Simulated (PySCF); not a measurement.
Computed with PBE-D3(BJ)/def2-TZVP // PBE0-D3(BJ)/def2-TZVP in PySCF 2.14.0. Gas-phase values, no solvent. 

Reference species (SMILES): `B1BC=1N` (neutral, multiplicity 1).

```json
{
  "HOMO": "-5.55 eV",
  "S1 oscillator strength": "0.004"
}
```

Changed species: `B1(N)C=B1`.

### Question
Predict the effect on the HOMO and S1 oscillator strength.

### Answer
the HOMO falls by 0.43 eV, to -5.98 eV; the S1 oscillator strength hardly moves.
